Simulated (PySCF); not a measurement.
Several molecules and their computed UV-vis stick spectra, shuffled. Method: TDDFT PBE0/def2-SVPD, vertical, gas phase, core orbitals frozen in the response in PySCF. Geometries: PBE0-D3(BJ)/def2-SVP; one conformer of each isolated species. Triplets are in the Tamm–Dancoff approximation. Atoms past krypton carry core potentials; spin–orbit coupling is left out.

A. `CB1OBOB(O[SiH3])O1`
B. `[F][Cr]([F])(=[S])=[S]`
C. `C=[CH][Sn]([CH]=C)([CH2]C)[CH2]C`
D. `CCC(C)(C)Cl`
E. `C(=C(Br)F)=O`

Lowest singlet levels (six at most, fewer where fewer were computed) with oscillator strengths:

1. 7.12 eV (f 0.003); 7.15 eV (f 0.002); 7.81 eV (f 0.035); 7.85 eV (f 0.038); 8.63 eV (f 0.001); 8.66 eV (f 0.005); T1 6.43 eV
2. 7.56 eV (f 0.019); 7.72 eV (f 0.002); 7.81 eV (f 0.002); 7.87 eV (f 0.010); 8.08 eV (f 0.015); 8.18 eV (f 0.005); T1 6.98 eV
3. 5.73 eV (f 0.011); 5.81 eV (f 0.011); 5.89 eV (f 0.040); 5.94 eV (f 0.074); 6.32 eV (f 0.016); 6.36 eV (f 0.015); T1 4.19 eV
4. 2.23 eV (f 0.000); 5.15 eV (f 0.000); 5.41 eV (f 0.022); 5.69 eV (f 0.000); 6.08 eV (f 0.001); 7.24 eV (f 0.152); T1 1.76 eV
5. 1.55 eV (f 0.000); 1.84 eV (f 0.006); 2.34 eV (f 0.000); 2.63 eV (f 0.002); 2.79 eV (f 0.000); 2.91 eV (f 0.001); T1 1.15 eV

Question: Match each spectrum to its molecule.

Answer: 1 = D, 2 = A, 3 = C, 4 = E, 5 = B.
- A: S1 at 7.56 eV, HOMO-1→LUMO (65%), HOMO-2→LUMO (23%); Löwdin shares by element: HOMO (one of a set within 0.03 eV) hydrogen 32% or more, oxygen 29% or more, silicon 25%; LUMO boron 47% or more, oxygen 24% or more (atoms not listed hold the other 29%); HOMO -9.28 and LUMO -0.26 eV.
- B: S1 at 1.55 eV, HOMO→LUMO (98%); for S1 the Löwdin share of chromium is 5% in HOMO and 50% in LUMO (ligand-to-metal charge transfer by this measure); HOMO -8.07 and LUMO -4.85 eV; point group C2v, 3 of its 6 listed states under f = 0.0005.
- C: S1 at 5.73 eV, HOMO→LUMO (79%), HOMO-1→LUMO+1 (8%); Löwdin shares by element: HOMO carbon 44% or more, tin 13% (atoms not listed hold the other 42%); LUMO carbon 64% or more, tin 8% (atoms not listed hold the other 28%); HOMO -6.96 and LUMO -0.26 eV.
- D: S1 at 7.12 eV, HOMO→LUMO (59%), HOMO→LUMO+1 (35%); Löwdin shares by element: HOMO chlorine 77%, carbon 18% or more; LUMO chlorine 31%, hydrogen 17% or more, carbon 13% or more (atoms not listed hold the other 38%); HOMO -8.25 and LUMO 0.44 eV.
- E: S1 at 2.23 eV, HOMO→LUMO (99%); Löwdin shares by element: HOMO carbon 48%, bromine 24%, oxygen 18%; LUMO carbon 48%, oxygen 29%, bromine 17%; HOMO -7.00 and LUMO -2.79 eV; point group Cs, 3 of its 6 listed states under f = 0.0005.

Run times: 5 timed runs behind this (TDDFT PBE0/def2-SVPD; inputs of 5 to 25 atoms) needed 13 s to 6.8 min of wall time each (median 3.1 min), on one thread of AMD EPYC or Arm Neoverse V2 (where recorded). Some hosts were shared with other jobs, which can slow a run.
